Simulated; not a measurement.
Rf2+, configuration [Rn] 5f14 7s2.

Method: scalar-relativistic Kohn-Sham, r2SCAN, spin-unpolarised, spherical densities, finite nucleus; meta-GGA in the generalised Kohn-Sham scheme; Fermi nuclear charge, rms radius 5.95 fm (estimated from 0.836 A^(1/3) + 0.57 fm); computed with a radial shooting solver on a logarithmic mesh with Libxc functionals.

Energy parts (eV):
part                       energy
total                 -1046683.72
kinetic                1309231.53
electron-nucleus      -2719751.35
Hartree                 379945.06
exchange-correlation    -16108.97

Orbitals (lengths in bohr, moments of r in powers of bohr; <r^-3> diverges for s and p1/2; r(90%) holds 90 % of the orbital's charge):
orbital	occ.	eigenvalue (eV)	r(90%)	<r^4>	<r^-3>
1s	2	-157827.6	0.0211	9.869e-08	-
2s	2	-31071.20	0.0741	0.00001262	-
2p	6	-24483.23	0.0752	0.00001339	81720
3s	2	-8174.025	0.180	0.0004442	-
3p	6	-6389.245	0.194	0.0005949	20870
3d	10	-5125.844	0.184	0.0004709	2027
4s	2	-2250.664	0.373	0.008461	-
4p	6	-1669.644	0.414	0.01269	5852
4d	10	-1185.726	0.437	0.01554	530.7
4f	14	-709.9504	0.436	0.01516	123.2
5s	2	-548.4128	0.742	0.1342	-
5p	6	-361.1615	0.852	0.2325	1539
5d	10	-191.8251	0.998	0.4333	119.6
6s	2	-97.7225	1.62	3.038	-
6p	6	-52.9413	2.07	8.127	246.7
5f	14	-36.8540	1.46	2.141	16.49
7s	2	-20.3640	4.05	116.5	-
6d	0	-18.0852	3.37	53.99	9.061
7p	0	-12.2942	5.07	288.3	35.64

The highest occupied level is 7s at -20.364 eV. The density falls to 0.001 e/bohr^3 at r = 4.27 bohr. Summed over all electrons, <r^2> = 61.38 bohr^2, which gives a Langevin (diamagnetic) susceptibility term of -48.6 x 10^-6 cm^3/mol. For comparison, the ionisation energy in NIST's Atomic Spectra Database is 23.84 eV (theoretical). In exact Kohn-Sham theory the highest level is minus the ionisation energy, but local and semilocal functionals leave it too shallow, through self-interaction and a potential that decays too fast; potentials with the right tail come closer. The electron density at the nucleus is 1.95e+07 e/bohr^3 (large components only).

Beside tabulated values, note that scalar-relativistic runs lack spin-orbit coupling.

Run time: the calculation behind this needed 0.14 s of wall time on one thread (processor not recorded).
